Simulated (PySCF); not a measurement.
C5H9O2P.
Geometry (GFN2-xTB, Å), atoms numbered from 1 in this order:
```
atom  x, y, z in Å
C1     3.4767   -0.4247   -0.0198
O2     2.2114   -0.1654   -0.6190
C3     1.1927    0.0760    0.1994
O4     1.2477    0.0883    1.4008
P5    -0.2956    0.3864   -0.8542
C6    -1.2483    1.3407    0.4228
C7    -1.5517   -0.1176    0.4376
C8    -2.8951   -0.6041   -0.0374
H9     4.1753   -0.5805   -0.8373
H10    3.7828    0.4261    0.5918
H11    3.4192   -1.3128    0.6125
H12   -0.6740    1.7495    1.2439
H13   -2.0045    2.0043    0.0244
H14   -1.1342   -0.6776    1.2693
H15   -3.6271   -0.5084    0.7643
H16   -3.2357   -0.0183   -0.8887
H17   -2.8467   -1.6498   -0.3339
```

Theory: TDDFT CAM-B3LYP/def2-SVPD, vertical, gas phase, core orbitals frozen in the response in PySCF.

Broadening: Gaussians 0.5 eV wide at half height, area fixed by f = 4.319×10⁻⁹ ∫ε dν̃. The width is an assumption, not a result. The curve ends short of the highest state used, and states not computed would add to its high-energy end.

```
E (eV)  ε (L mol⁻¹ cm⁻¹)
  4.32                 0
  4.38                 0
  4.44                 1
  4.51                 3
  4.57                 6
  4.63                11
  4.69                19
  4.76                33
  4.82                48
  4.88                64
  4.94                79
  5.01                91
  5.07                95
  5.13                91
  5.19                81
  5.25                67
  5.32                52
  5.38                46
  5.44                55
  5.50                93
  5.57               203
  5.63               394
  5.69               717
  5.75              1211
  5.82              2022
  5.88              2882
  5.94              3802
  6.00              4647
  6.07              5346
  6.13              5582
  6.19              5455
  6.25              5020
  6.31              4389
  6.38              3575
  6.44              2925
  6.50              2388
  6.56              1997
  6.63              1749
  6.69              1745
  6.75              1980
  6.81              2531
  6.88              3714
  6.94              5326
  7.00              7570
```

Question: Where are the band maxima, and which computed states make them?

Answer: 245 nm (5.07 eV), ε about 95, made up of S1 (100%); 202 nm (6.14 eV), ε about 5600, made up of S2 (93%) (ε in L mol⁻¹ cm⁻¹; maxima over ε = 5, shares over 10%). At its high-energy end, 7.00 eV, the curve is still rising (ε about 7600, from S4, S5, S6 and S7). The states used: S1 5.07 eV (f 0.0018); S2 6.11 eV (f 0.097); S3 6.45 eV (f 0.022); S4 6.88 eV (f 0.018); S5 7.24 eV (f 0.061); S6 7.25 eV (f 0.090); S7 7.40 eV (f 0.271); S8 7.60 eV (f 0.017).

Question: On this curve, what absorbance would a 10⁻⁴ mol/L sample give at 222 nm over a 1 cm path?

Answer: 222 nm is 5.585 eV, where ε is about 240 L mol⁻¹ cm⁻¹, so A = ε c l ≈ 0.024 (Beer–Lambert, with the gas-phase spectrum and the assumed width).

Question: Coming from long wavelengths, where does ε first pass 100 L mol⁻¹ cm⁻¹?

Answer: At about 225 nm (5.51 eV), 0.44 eV above S1.

Question: What would ε be at 6.14 eV, the highest of these maxima, with half the width (0.25 eV)?

Answer: About 10100 L mol⁻¹ cm⁻¹ against 5590, a factor of about 1.8; a lone state at its own centre would give exactly 2.

One conformer stands for the species.

Run time: the TDDFT CAM-B3LYP/def2-SVPD run behind this (17 atoms in its input) took 2.5 min of wall time on one thread (processor not recorded).
